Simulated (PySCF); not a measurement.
**Fine-structure interval of Db(86+) by level of theory**

Db(86+) [Ar] 3d1 [3d3/2^1, M_J = 3/2] → Db(86+) [Ar] 3d1 [3d5/2^1, M_J = 5/2], as a difference of total energies. Computed with PySCF 2.14 in an even-tempered Gaussian basis (14 s from 38 bohr⁻², ratio 2.8; 13 p from 50 bohr⁻², ratio 2.8; 8 d from 50 bohr⁻², ratio 2.8; 3 f from 150 bohr⁻², ratio 3), with the two-component X2C-1e Hamiltonian. Correlated levels: [Ne] frozen; the 64 highest virtual spinors dropped. "Screened" scales the spin-orbit matrix elements by Boettger's factors to mimic the two-electron term; Breit and QED terms are absent.

```tsv
method	fine-structure interval (cm⁻¹)
GHF (screened spin-orbit)	3171500
GMP2 (screened spin-orbit)	3173200
GHF (bare spin-orbit)	3513000
```
